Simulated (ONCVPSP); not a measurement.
**fermium: one change to an ONCV potential, before and after**

Fm, optimised norm-conserving Vanderbilt (ONCV), made with ONCVPSP 4.0.1 (PBE, scalar-relativistic). Core [Xe] 4f14 5d10, reference 5f11.5 6s2 6p6 6d0.5 7s2. Waves: 6s+7s: rc 2.25 bohr, ncon 4, nbas 8, qcut 4.7 1/bohr, 2 projectors; 6p: rc 1.65 bohr, ncon 4, nbas 8, qcut 5.1 1/bohr, 2 projectors, debl 2.7 Ha; 6d: rc 3.50 bohr, ncon 4, nbas 9, qcut 4.1 1/bohr, 2 projectors, debl 1.8 Ha; 5f: rc 1.35 bohr, ncon 3, nbas 8, qcut 14.3 1/bohr, 2 projectors, debl 0.6 Ha. Local part: polynomial inside 1.30 bohr (lpopt 5, dvloc0 3 Ha). Core correction: polynomial model core, fcfact 0.15.

All-electron outer shells of the reference configuration (PBE, scalar-relativistic, ld1.x):

```json
{"shell": "5d", "level (eV)": "-139.41", "outermost node (bohr)": "0.37", "outermost maximum (bohr)": "0.68"}
{"shell": "6s", "level (eV)": "-62.31", "outermost node (bohr)": "0.66", "outermost maximum (bohr)": "1.14"}
{"shell": "6p", "level (eV)": "-26.67", "outermost node (bohr)": "0.76", "outermost maximum (bohr)": "1.39"}
{"shell": "5f", "level (eV)": "-7.43", "outermost node (bohr)": "0.37", "outermost maximum (bohr)": "0.82"}
{"shell": "7s", "level (eV)": "-4.54", "outermost node (bohr)": "1.49", "outermost maximum (bohr)": "3.10"}
{"shell": "6d", "level (eV)": "-1.10", "outermost node (bohr)": "0.91", "outermost maximum (bohr)": "2.27"}
```

Change: p: rc 1.44.

Cutoffs: the cutoffs (Ha) at which the residual kinetic energy of the hardest occupied pseudo-wave falls to 1 and 0.1 mHa per electron; they do not see the model core or the augmentation charge, which bear on the density cutoff. Errors are all-electron minus pseudo energies relative to the spin-unpolarised reference configuration.

Problem. Predict the effect on cutoff, ghosts and configuration errors.

Solution. The potential gets harder (70 Ha and 80 Ha → 70 Ha and 94 Ha); the errors of the 3 common tests hardly move; neither file shows a bound ghost. A smaller radius makes the pseudo-wave follow the all-electron one further in, where it bends more sharply, so more plane waves are needed.

| quantity | base | changed |
| --- | --- | --- |
| cutoff, loose | 70 Ha | 70 Ha |
| cutoff, tight | 80 Ha | 94 Ha |
| loose cutoff by channel | s 7.7 Ha, p 39 Ha, d 5.3 Ha, f 70 Ha | s 7.7 Ha, p 59 Ha, d 5.3 Ha, f 70 Ha |
| bound ghosts | none | none |
| GHOST(+) flags under 300 eV | s at 21.3 eV, d at 60.3 eV, p at 187.7 eV | s at 21.3 eV, d at 60.3 eV, p at 180.6 eV |
| tests with a reliable result | 3 of 4 | 3 of 4 |
| error for 5f12 6s2 6p6 6d0 7s2, meV [ΔE -2.73 eV] | -34 | -35 |
| error for 5f12 6s2 6p6 6d0 7s1, meV [ΔE 4.00 eV] | -35 | -36 |
| error for 5f12 6s2 6p6 6d0 7s1 7p1, meV [ΔE 0.66 eV] | -31 | -32 |
| s: phases at 2.29 bohr within 0.05 rad from the reference energy up to (Ha; the scan ends near 5) | 0.6 | 0.6 |
| d: phases at 3.55 bohr within 0.05 rad from the reference energy up to (Ha; the scan ends near 5) | 2.2 | 2.2 |
| f: phases at 1.37 bohr within 0.05 rad from the reference energy up to (Ha; the scan ends near 5) | to the end of the scan | to the end of the scan |
| rms error of d²Exc/dni dnj with the model core, mHa | 1.49 | 1.47 |

Time and hardware: of two timed runs behind this, the shorter took 13 s of wall time and the longer 14 s, on one thread (processor not recorded).
